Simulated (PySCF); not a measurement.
Job file and geometry (Å, from GFN2-xTB) of an NMR shielding run on `C#C[Si@@]1(F)C=C(CCC)[SiH2]1`, C₇H₁₁FSi₂, GIAO PBE0/pcSseg-1 NMR shielding, non-relativistic, gas phase (PySCF); density fitting, a coarse starting grid and PySCF grid level 2 are the driver's defaults:

```
$ OMP_NUM_THREADS=1 python probes_run.py task.json out

{"job": {"kind": "nmr", "xc": "PBE0", "basis": "pcSseg-1"}, "charge": 0, "multiplicity": 1}
C      5.289097     0.429747     0.049921
C      4.219631    -0.066395     0.285334
Si     2.562086    -0.831511     0.582022
F      2.857350    -1.913689     1.764540
C      1.174246     0.383704     1.022770
C      0.202673     0.127172     0.128923
C     -1.112174     0.821447     0.042531
C     -2.274432    -0.164506     0.178992
C     -3.624033     0.535213     0.084894
Si     0.883937    -1.295372    -0.956490
H      6.228784     0.864437    -0.138673
H      1.102865     1.146723     1.785989
H     -1.189253     1.587494     0.820451
H     -1.186202     1.320529    -0.929472
H     -2.192922    -0.677734     1.139939
H     -2.195475    -0.917783    -0.608332
H     -4.435674    -0.181949     0.183071
H     -3.725427     1.039920    -0.873619
H     -3.725728     1.277273     0.874035
H      0.098955    -2.536644    -0.911371
H      1.032777    -0.931135    -2.371225
```

Problem. What does the program print?

Solution. 
```
coarse grid: 18760 points
cycle   1  E = -951.2595901876  dE =  1.075e+00  |g| = 7.087e-01  |ddm| = 4.305e+00
cycle   2  E = -951.1943762172  dE =  6.521e-02  |g| = 9.655e-01  |ddm| = 1.466e+00
cycle   3  E = -951.3646738964  dE = -1.703e-01  |g| = 1.155e-01  |ddm| = 8.730e-01
cycle   4  E = -951.3669700359  dE = -2.296e-03  |g| = 3.777e-02  |ddm| = 1.289e-01
cycle   5  E = -951.3672004944  dE = -2.305e-04  |g| = 2.101e-02  |ddm| = 4.875e-02
cycle   6  E = -951.3673071690  dE = -1.067e-04  |g| = 6.095e-03  |ddm| = 1.826e-02
cycle   7  E = -951.3673159740  dE = -8.805e-06  |g| = 1.363e-03  |ddm| = 6.562e-03
final grid: 173008 points
cycle   8  E = -951.4326112725  dE = -4.528e-05  |g| = 8.513e-03  |ddm| = 3.650e-02
cycle   9  E = -951.4326014410  dE =  9.832e-06  |g| = 1.035e-02  |ddm| = 1.943e-02
cycle  10  E = -951.4326307389  dE = -2.930e-05  |g| = 1.432e-03  |ddm| = 1.147e-02
cycle  11  E = -951.4326311620  dE = -4.231e-07  |g| = 5.490e-04  |ddm| = 1.357e-03
cycle  12  E = -951.4326312311  dE = -6.906e-08  |g| = 1.797e-04  |ddm| = 5.125e-04
cycle  13  E = -951.4326312388  dE = -7.693e-09  |g| = 5.354e-05  |ddm| = 1.988e-04
cycle  14  E = -951.4326312394  dE = -6.044e-10  |g| = 1.861e-05  |ddm| = 6.696e-05
converged SCF energy = -951.4326312394

GIAO shielding tensors (ppm)
atom      isotropic    diamagn.    paramagn.     s11        s22        s33       span
  0 C       82.290     259.205    -176.916     -1.084      8.248    239.705    240.789
  1 C       98.936     258.517    -159.581     -2.680      8.224    291.264    293.944
  2 Si     359.748     878.305    -518.557    295.673    366.532    417.038    121.365
  3 F      347.202     466.201    -118.999    317.413    348.408    375.785     58.372
  4 C       17.289     260.051    -242.762    -63.922     -5.136    120.926    184.848
  5 C       -3.268     266.856    -270.124   -114.815    -42.091    147.101    261.916
  6 C      138.550     249.311    -110.762    118.922    134.846    161.880     42.959
  7 C      158.238     249.370     -91.133    148.479    157.202    169.032     20.554
  8 C      169.798     243.864     -74.065    159.127    162.774    187.494     28.367
  9 Si     390.986     883.188    -492.202    325.555    379.063    468.340    142.785
 10 H       29.505      32.143      -2.638     24.722     24.785     39.007     14.286
 11 H       24.468      34.549     -10.082     22.507     24.247     26.649      4.142
 12 H       29.368      34.422      -5.054     25.432     29.940     32.732      7.300
 13 H       29.308      33.457      -4.150     26.056     29.202     32.667      6.611
 14 H       30.359      32.768      -2.409     25.902     30.588     34.587      8.685
 15 H       30.060      33.190      -3.130     24.840     30.430     34.909     10.069
 16 H       30.314      26.284       4.030     25.683     27.616     37.644     11.961
 17 H       30.726      28.198       2.528     26.599     28.925     36.656     10.057
 18 H       30.650      28.071       2.579     26.234     28.912     36.806     10.572
 19 H       26.751      30.222      -3.472     23.253     26.220     30.780      7.527
 20 H       26.911      30.220      -3.309     23.788     25.654     31.291      7.503
```

Problem. Turn these shieldings into chemical shifts. Referencing at the same level of theory: 13C (σ = 186.93 ppm) and 29Si (σ = 349.16 ppm) and 1H (σ = 31.72 ppm) vs TMS; CFCl3 for 19F (σ = 170.95 ppm).

Solution. Averaging equivalent atoms: C 5: 190.2; C 4: 169.6; C 0: 104.6; C 1: 88.0; C 6: 48.4; C 7: 28.7; C 8: 17.1; Si 2: -10.6; Si 9: -41.8; F 3: -176.3; H 11: 7.25; H 19: 4.97; H 20: 4.81; H 13: 2.41; H 12: 2.35; H 10: 2.21; H 15: 1.66; H 14: 1.36; H 16/17/18: 1.15 ppm. Unscaled 19F shifts against computed CFCl3 carry errors that often reach 10 to 50 ppm.

Size and cost of the density-fitted run: 239 basis functions, 100 s wall time on 1 thread of an Arm Neoverse N1, shared host; peak memory 1.1 GiB.
